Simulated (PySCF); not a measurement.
Constitutional and geometric isomers with formula CH3B3. Gas-phase values, no solvent. One relaxed conformer stands for each flexible species; it need not be the lowest. Strings in code marks are SMILES.

Computed with PBE0-D3(BJ)/def2-TZVP (PySCF 2.14.0). All candidates: neutral, multiplicity 1. Delta-SCF ions had no search for a lower state. Excitations are Tamm–Dancoff values on a coarser integration grid. The basis has no diffuse functions, so Rydberg states are missing or too high.

```json
{
  "T1 excitation (TDA)": "0.19 eV",
  "vertical ionisation energy (Delta-SCF)": "8.90 eV",
  "LUMO": "-4.24 eV"
}
```

Problem. Identify which member has these values.
A. `B1B2CB12`
B. `BB1B=C1`
C. `B=BB=C`
D. `B=C=BB`

Solution. A, `B1B2CB12`. The others give `B=BB=C`: 1.06 eV, 7.95 eV, -4.03 eV; `B=C=BB`: 2.16 eV, 9.48 eV, -3.34 eV; `BB1B=C1`: 2.07 eV, 10.30 eV, -3.33 eV
